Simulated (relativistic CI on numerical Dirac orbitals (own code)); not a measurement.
## Pu³⁹⁺: computed level list

Method of calculation: Dirac-Coulomb-Breit CI, KLI orbitals optimised for each configuration, QED by a radiative potential, unscaled Slater integrals (own radial code, finite nucleus).

Configurations in the expansion (outside the closed core [Ar] 3d10): 4s2 4p6 4d10 4f9, 4s2 4p6 4d9 4f10, 4s2 4p6 4d10 4f7 5s2, 4s2 4p5 4d10 4f10, 4s 4p6 4d10 4f10, 4p6 4d10 4f11, 4p6 4d10 4f10 5s. Levels of other configurations are missing.

```
No.     Configuration  Term     J  E (cm⁻¹)    %  Next component (%)  Landé g
 41  4s2 4p6 4d10 4f9   2I°  13/2    244494   33              16 4K°    1.080
 42  4s2 4p6 4d10 4f9   4K°  17/2    244683   41              38 4M°    1.068
 43  4s2 4p6 4d10 4f9   4M°  19/2    246444   69              14 4L°    1.066
 44  4s2 4p6 4d10 4f9   4K°  15/2    251021   43              37 2K°    1.067
 45  4s2 4p6 4d10 4f9   2H°   9/2    252777   34              18 4G°    0.984
 46  4s2 4p6 4d10 4f9   6H°   5/2    253981   27              25 6P°    1.038
 47  4s2 4p6 4d10 4f9   4D°   7/2    254782   28              26 4F°    1.263
 48  4s2 4p6 4d10 4f9   4P°   1/2    257753   68              26 6F°    1.661
 49  4s2 4p6 4d10 4f9   6P°   7/2    267061   26              23 4F°    1.280
 50  4s2 4p6 4d10 4f9   4P°   5/2    267650   25              19 2D°    1.186
 51  4s2 4p6 4d10 4f9   4G°  11/2    267768   26              21 2I°    1.130
 52  4s2 4p6 4d10 4f9   2O°  21/2    267922   40              33 4M°    1.036
 53  4s2 4p6 4d10 4f9   4P°   3/2    268990   37              15 4D°    1.527
 54  4s2 4p6 4d10 4f9   4I°  13/2    269515   31              24 4L°    1.015
 55  4s2 4p6 4d10 4f9   2M°  19/2    270683   39              30 2N°    1.047
 56  4s2 4p6 4d10 4f9   4I°  15/2    273220   36              21 4K°    1.085
 57  4s2 4p6 4d10 4f9   4K°  11/2    277977   21              21 2H°    1.021
 58  4s2 4p6 4d10 4f9   4I°   9/2    278728   26              26 4F°    1.054
 59  4s2 4p6 4d10 4f9   4F°   5/2    281468   27              23 4D°    1.099
 60  4s2 4p6 4d10 4f9   6P°   3/2    282386   29              27 2D°    1.285
 61  4s2 4p6 4d10 4f9   4F°   7/2    282815   42              30 4H°    0.993
 62  4s2 4p6 4d10 4f9   4G°   5/2    287105   40              31 4F°    0.875
 63  4s2 4p6 4d10 4f9   4G°   9/2    287405   36              22 4F°    1.068
 64  4s2 4p6 4d10 4f9   4I°  11/2    288588   30              25 4K°    0.955
 65  4s2 4p6 4d10 4f9   2L°  17/2    290493   52              32 2M°    1.032
 66  4s2 4p6 4d10 4f9   4K°  15/2    292733   30              19 2L°    1.016
 67  4s2 4p6 4d10 4f9   2P°   3/2    293738   28              26 2D°    1.173
 68  4s2 4p6 4d10 4f9   4I°  13/2    293796   31              26 4H°    1.098
 69  4s2 4p6 4d10 4f9   2H°  11/2    295025   29              25 4G°    1.111
 70  4s2 4p6 4d10 4f9   2O°  23/2    295228  100                        1.037
 71  4s2 4p6 4d10 4f9   2P°   1/2    306142   54              40 4D°    0.477
 72  4s2 4p6 4d10 4f9   2G°   7/2    310419   39              25 4H°    0.922
 73  4s2 4p6 4d10 4f9   2H°   9/2    310692   34              28 4H°    0.985
 74  4s2 4p6 4d10 4f9   4I°  11/2    311102   36              21 4H°    1.006
 75  4s2 4p6 4d10 4f9   2L°  15/2    313356   21              20 2K°    1.040
 76  4s2 4p6 4d10 4f9   2F°   5/2    318586   30              22 4F°    1.002
 77  4s2 4p6 4d10 4f9   2F°   7/2    320509   47              22 4F°    1.095
 78  4s2 4p6 4d10 4f9   2I°  13/2    320796   39              31 4H°    1.083
 79  4s2 4p6 4d10 4f9   2K°  13/2    321622   40              22 2I°    1.026
 80  4s2 4p6 4d10 4f9   4K°  17/2    321782   46              28 2L°    1.098
 81  4s2 4p6 4d10 4f9   2G°   9/2    321932   29              23 4G°    1.023
 82  4s2 4p6 4d10 4f9   2P°   3/2    325151   39              31 4F°    1.013
 83  4s2 4p6 4d10 4f9   4H°   9/2    327710   33              16 6H°    1.049
 84  4s2 4p6 4d10 4f9   4G°   7/2    331185   34              29 4D°    1.114
 85  4s2 4p6 4d10 4f9   2I°  11/2    333322   30              28 2H°    1.020
```

Energies count from the lowest computed level; ° marks odd parity.

The mean weight of the leading LS term, summed over parents, in these 45 levels is 37 %, and that of the leading jj configuration (from the same eigenvectors) 75 %, so the LS labels are nominal.

At this charge energies of transitions that change n are usually good to better than 1 %, and those within a shell (Δn = 0) to a few per cent. Terms inside the open d or f shell come out too wide with unscaled integrals, by 10 to 20 % near the neutral atom and by less at high charge.

LS names give the leading component of a level, which can be under half, so a name can repeat, a term be missing and a line seem to break the LS rules.

The calculation behind this took 1.2 s (wall time) on one thread (processor not recorded).
